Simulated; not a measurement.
Trial structure: [BFH]+ (intended: bonds B1–F2, B1–H3), positions of B1 and F2 exchanged.

```xyz
3

B      1.1891     0.0263     0.0132
F     -0.0080     0.0000    -0.0001
H     -1.1811    -0.0263    -0.0132
```
Charge +1, spin multiplicity 1.

The numbers are results of frozen-core CCSD(T)/def2-TZVP, restricted, not measurements.

After 16 energy evaluations the energy has fallen by 43.6 kcal/mol and it rearranges. Against the start: Newly counted as bonds: F2–H3 (1.17 → 0.95 Å). No longer counted as a bond: B1–F2, stretched to just past the distance limit, which leaves a complex of B⁺ with HF. The end point (Cs): minimum.

Final geometry:
```xyz
3

B      1.3564    -0.0862     0.0004
F     -0.2931     0.3207     0.0381
H     -1.0634    -0.2345    -0.0385
```

Another start of this set ends 78.7 kcal/mol lower at this level (the intended structure, bonds B1–F2, B1–H3; C∞v). The log notes that the restricted HF determinant, a minimum among restricted ones, is lowered by spin polarisation, as is common in HF with low-lying triplets, stretched bonds or diradicals. Bonds are judged by distance (1.2 times the sum of covalent radii, 1.32 for bridging hydrogen, 1.5 where pieces are held stiffly; atoms across a flat four-ring of two O, N, S or halogen bridges, and doubly bridged s-block atoms, are not joined).
